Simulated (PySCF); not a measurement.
Spectrum to structure. The calculation used PySCF, TDDFT PBE0/def2-SVPD, vertical, gas phase, core orbitals frozen in the response. Geometries: GFN2-xTB, one conformer each.

| state | λ (nm) | f |
| --- | --- | --- |
| S1 | 263.3 | 0.069 |
| S2 | 256.1 | 0.0034 |
| S3 | 233.5 | 0.0004 |
| S4 | 224.1 | 0.0009 |
| S5 | 222.5 | 0.265 |
| S6 | 203.6 | 0.0017 |
| S7 | 199.6 | 0.0035 |
| S8 | 190.8 | 0.0034 |

Triplets computed (Tamm–Dancoff): 3.67, 3.97, 4.13 eV.

Orbital energies (eV): HOMO-3 -9.36, HOMO-2 -8.06, HOMO-1 -7.24, HOMO -6.33, LUMO -0.70, LUMO+1 -0.06, LUMO+2 0.12.

Question: Which candidate is it? All have the formula C5H8N2Si.
A. `CC#C[Si@@H](N)CC#N`
B. `c1(C)cnncc1[SiH3]`
C. `[SiH3]Nc1cccnc1`
D. `C=N[SiH2]N1C=CC=C1`
E. `N#CCC[C@H]([SiH3])C#N`

Answer: C. Its S1 lies at 4.71 eV; the nearest of the others has S1 at 3.96 eV. S1 is HOMO→LUMO (93%). Löwdin shares by element: HOMO carbon 41% or more, nitrogen 28% or more (atoms not listed hold the other 31%); LUMO carbon 51% or more, nitrogen 22% or more (atoms not listed hold the other 27%). At the same level the other candidates give, for their lowest levels:
- `Cc1cnncc1[SiH3]`: 382 nm (f 0.004); 316 nm (f 0.000); 222 nm (f 0.029); 220 nm (f 0.000); 212 nm (f 0.003); T1 2.53 eV; HOMO -6.52, LUMO -1.64 eV
- `N#CCC[C@H]([SiH3])C#N`: 168 nm (f 0.004); 161 nm (f 0.057); 159 nm (f 0.011); 158 nm (f 0.011); 155 nm (f 0.004); T1 6.29 eV; HOMO -9.01, LUMO -0.30 eV
- `C=N[SiH2]n1cccc1`: 313 nm (f 0.001); 302 nm (f 0.001); 250 nm (f 0.013); 226 nm (f 0.004); 212 nm (f 0.006); T1 3.39 eV; HOMO -6.09, LUMO -1.22 eV
- `CC#C[Si@@H](N)CC#N`: 209 nm (f 0.002); 202 nm (f 0.024); 197 nm (f 0.006); 196 nm (f 0.009); 186 nm (f 0.005); T1 4.96 eV; HOMO -7.69, LUMO -0.27 eV

The values belong to the conformer `[SiH3:1][NH:2][c:3]1[cH:4][cH:5][cH:6][n:7][cH:8]1`: Si1–N2–C3–C4 -179°.

Timing: 5 timed runs behind this (TDDFT PBE0/def2-SVPD; inputs of 16 atoms) needed 40 s to 2 min of wall time each (median 53 s), on one thread of Arm Neoverse N1 or Arm Neoverse V2 (where recorded). Some hosts were shared with other jobs, which can slow a run.
